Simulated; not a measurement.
Values are calculated unless marked as measured or tabulated.
Polarisability of the arsenic ion As+, [Ar] 3d10 4s2 4p2, at imaginary frequency. Level of theory: scalar-relativistic Kohn-Sham, PBE, spin-polarised, spherical densities, finite nucleus; open shells are filled with parallel spins first; Fermi nuclear charge, rms radius 4.0968 fm (a radial shooting solver on a logarithmic mesh with Libxc functionals). Response by self-consistent Sternheimer equations with the Hartree and adiabatic LDA kernel, the relativistic mass of each level held fixed and spin-orbit coupling left out.

| w (hartree) | alpha1(iw) (bohr^3) |
|---|---|
| 0.00266 | 16.65 |
| 0.0143 | 16.63 |
| 0.0360 | 16.54 |
| 0.0697 | 16.25 |
| 0.118 | 15.56 |
| 0.186 | 14.22 |
| 0.280 | 12.10 |
| 0.413 | 9.343 |
| 0.605 | 6.469 |
| 0.892 | 4.031 |
| 1.35 | 2.301 |
| 2.12 | 1.224 |
| 3.59 | 0.5986 |
| 6.94 | 0.2423 |
| 17.5 | 0.05843 |

Static values: alpha1 = 16.65 bohr^3 (2.467 angstrom^3; uncoupled 25.57). C6 = 101.0, triple-dipole C9 = 1213 atomic units. One-pole (London) frequency 4 C6 / (3 alpha1^2) = 0.486 hartree, against 0.517 for minus the highest occupied eigenvalue.

Time and hardware: the calculation behind this took 0.87 s of wall time on one thread (processor not recorded).
